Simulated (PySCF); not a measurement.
Constitutional and geometric isomers with formula CH3BN2. Isolated molecules, 0 K electronic values unless said otherwise. One relaxed conformer stands for each flexible species; it need not be the lowest. Strings in code marks are SMILES.

These are PBE-D3(BJ)/def2-TZVP // r2SCAN-D4/def2-TZVP run with PySCF values and carry that method's errors. Delta-SCF ions had no search for a lower state. Excitations are Tamm–Dancoff values on a coarser integration grid. The basis has no diffuse functions, so Rydberg states are missing or too high.

```
species        brightest of the four lowest singlets (TDA) (eV)  vertical ionisation energy (Delta-SCF) (eV)  S1 oscillator strength  HOMO–LUMO gap (eV)  S1–T1 gap (TDA) (eV)
-------------  ------------------------------------------------  -------------------------------------------  ----------------------  ------------------  --------------------
`[H]/N=C\B=N`                                              5.37                                        10.02                   0.001                3.71                  0.94
`[H]/N=C\N=B`                                                 –                                        10.16                       ?                4.39                  0.64
`C=N/B=N/[H]`                                              4.81                                         9.35                   0.001                3.21                  0.43
`BNC#N`                                                       ?                                            –                   0.190                5.13                  1.30
`N=C=BN`                                                   5.40                                         7.36                       ?                1.33                  0.63
`N#CBN`                                                       ?                                            ?                       ?                5.44                  0.97
`BN=C=N`                                                   5.79                                         9.93                   0.001                   ?                     ?
```

Task: What belongs in the gaps?

Result: 
- `[H]/N=C\N=B`, S1 oscillator strength: 0.003
- `BNC#N`, brightest of the four lowest singlets (TDA) (eV): 5.95
- `N=C=BN`, S1 oscillator strength: 0.001
- `N#CBN`, brightest of the four lowest singlets (TDA) (eV): 6.62
- `N#CBN`, vertical ionisation energy (Delta-SCF) (eV): 11.27
- `N#CBN`, S1 oscillator strength: 0.002
- `BN=C=N`, HOMO–LUMO gap (eV): 4.28
- `BN=C=N`, S1–T1 gap (TDA) (eV): 0.35
